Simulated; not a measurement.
Cost and result up the ladder for fac-FeCl3(THF)3 (C12H24Cl3FeO3) (43 atoms). Total charge 0; sextet. Geometry: PBE-D4/def2-SVP.

```xyz
43

Fe   -0.625   -1.485   -0.324
Cl   -0.392   -3.033    1.320
O    -0.750    0.528   -1.436
C    -1.495    1.625   -0.847
C    -1.972    2.466   -2.026
C    -2.236    1.382   -3.079
C    -1.058    0.441   -2.860
H    -0.827    2.155   -0.139
H    -2.354    1.202   -0.285
H    -2.867    3.068   -1.774
H    -1.176    3.162   -2.368
H    -3.182    0.849   -2.852
H    -2.286    1.767   -4.116
H    -1.266   -0.618   -3.102
H    -0.152    0.763   -3.422
Cl   -2.854   -1.544   -0.746
O     1.538   -0.741   -0.070
C     2.108    0.152   -1.061
C     3.611   -0.101   -1.011
C     3.650   -1.607   -0.724
C     2.517   -1.765    0.283
H     1.803    1.187   -0.810
H     1.692   -0.117   -2.055
H     4.115    0.184   -1.956
H     4.084    0.470   -0.184
H     3.410   -2.179   -1.643
H     4.621   -1.964   -0.330
H     2.012   -2.748    0.253
H     2.850   -1.567    1.327
Cl    0.246   -2.550   -2.130
O    -0.897   -0.050    1.450
C     0.219    0.216    2.337
C    -0.412    0.590    3.674
C    -1.641   -0.327    3.688
C    -2.109   -0.253    2.240
H     0.842    1.009    1.879
H     0.824   -0.711    2.427
H     0.278    0.422    4.523
H    -0.717    1.658    3.685
H    -1.340   -1.368    3.927
H    -2.425   -0.014    4.405
H    -2.608   -1.169    1.874
H    -2.780    0.617    2.057
```

The program on 2 threads of AMD EPYC 7R13 on a shared host and a share (18 GiB) of an NVIDIA H100 80GB HBM3. Times are rough, and most runs start from the orbitals of an earlier one. PBE0-D4/def2-TZVP serves as the yardstick here, not as an exact answer. Differences are given only for rows in sets of like size (and for xTB, whose basis is part of the method), since another set adds its own error. Binding counts from free atoms at the same level (Fe quintet, Cl doublet, O triplet, C triplet, H doublet; other spins of the atoms weren't run), without zero-point energy or a counterpoise term.

LC-ωPBE has ω = 0.4 bohr⁻¹. Correlated methods freeze 35 core orbitals; core or outer-core shells of Fe are correlated, in sets that lack core-valence functions. The rows differ in basis, and correlated rows in double-zeta sets carry the largest basis error. Single mean-field runs in def2-SVP, def2-TZVP are fitted with def2-universal-jkfit.

Correlated methods converge slowly with the basis, most of all in double-zeta sets.

```json
{"level": "PBE-D4/def2-SVP", "functions": "415", "wall time": "7.5 s", "binding energy per atom (eV)": "4.30", "difference from PBE0-D4/def2-TZVP (eV)": "–"}
{"level": "PBE0-D4/def2-SVP", "functions": "415", "wall time": "7.5 s", "binding energy per atom (eV)": "4.21", "difference from PBE0-D4/def2-TZVP (eV)": "–"}
{"level": "MP2/def2-SVP", "functions": "415", "wall time": "8.5 s", "binding energy per atom (eV)": "4.00", "difference from PBE0-D4/def2-TZVP (eV)": "–"}
{"level": "PBE-D4/def2-TZVP", "functions": "765", "wall time": "12 s", "binding energy per atom (eV)": "4.22", "difference from PBE0-D4/def2-TZVP (eV)": "0.08"}
{"level": "BHLYP-D4/def2-TZVP", "functions": "765", "wall time": "15 s", "binding energy per atom (eV)": "3.98", "difference from PBE0-D4/def2-TZVP (eV)": "-0.16"}
{"level": "PBE0-D4/def2-TZVP (with forces)", "functions": "765", "wall time": "16 s", "binding energy per atom (eV)": "4.14", "difference from PBE0-D4/def2-TZVP (eV)": "0.00"}
{"level": "LC-ωPBE/def2-TZVP", "functions": "765", "wall time": "17 s", "binding energy per atom (eV)": "4.10", "difference from PBE0-D4/def2-TZVP (eV)": "-0.05"}
{"level": "r2SCAN-D4/def2-TZVP (with forces)", "functions": "765", "wall time": "23 s", "binding energy per atom (eV)": "4.14", "difference from PBE0-D4/def2-TZVP (eV)": "0.00"}
```
